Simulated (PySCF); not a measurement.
Trends in electronic spectra. Computed, not measured: TDDFT CAM-B3LYP/def2-SVPD, vertical, gas phase, core orbitals frozen in the response in PySCF. Geometries: GFN2-xTB; one conformer of each isolated species. Triplets are in the Tamm–Dancoff approximation. 'Strongest' means the level of largest summed f among the lowest 8 singlets; it needn't be the same kind of state in each.

Question: Rank by computed lowest singlet excitation energy, highest first.
A. `N#C/C([SiH3])=C(/CF)[SiH2]F`
B. `FC1[SiH2]C[SiH2]1`
C. `C=C1[SiH2][C@H]1OC(F)(F)F`
D. `N#C[C@@H](F)[SiH2][Si@@H](F)[SiH3]`

Answer: B (5.98 eV), D (5.85 eV), A (5.49 eV), C (5.03 eV).

```
                            SMILES  S1 (eV)  gap (eV)  f (S1)  f (strongest)  HOMO (eV)    S1 mainly
                 FC1[SiH2]C[SiH2]1     5.98      9.42   0.012           0.12      -8.99    H→L (76%)
N#C[C@@H](F)[SiH2][Si@@H](F)[SiH3]     5.85      9.16   0.053           0.18      -9.88    H→L (90%)
       N#C/C([SiH3])=C(/CF)[SiH2]F     5.49      8.36   0.000           0.32      -9.54  H-1→L (96%)
         C=C1[SiH2][C@H]1OC(F)(F)F     5.03      8.80   0.009           0.31      -8.99    H→L (89%)
```

H and L stand for HOMO and LUMO.

- `FC1[SiH2]C[SiH2]1`: Löwdin shares by element: HOMO carbon 34% or more, silicon 29%, fluorine 21% (atoms not listed hold the other 15%); LUMO silicon 35%, carbon 26% (atoms not listed hold the other 39%).
- `N#C[C@@H](F)[SiH2][Si@@H](F)[SiH3]`: Löwdin shares by element: HOMO silicon 62%, fluorine 10% or more (atoms not listed hold the other 28%); LUMO silicon 60%, carbon 6% or more (atoms not listed hold the other 34%).
- `N#C/C([SiH3])=C(/CF)[SiH2]F`: Löwdin shares by element: HOMO carbon 58% or more, nitrogen 17% (atoms not listed hold the other 25%); LUMO carbon 62% or more, nitrogen 12% (atoms not listed hold the other 26%).
- `C=C1[SiH2][C@H]1OC(F)(F)F`: Löwdin shares by element: HOMO carbon 43% or more, silicon 24%, oxygen 11% (atoms not listed hold the other 22%); LUMO carbon 63% or more, silicon 12% (atoms not listed hold the other 24%).

Run times: 4 timed runs behind this (TDDFT CAM-B3LYP/def2-SVPD; inputs of 12 to 16 atoms) took 25 s to 2.5 min of wall time each, on one thread of Arm Neoverse N1 or Arm Neoverse V1. The hosts were shared with other jobs.
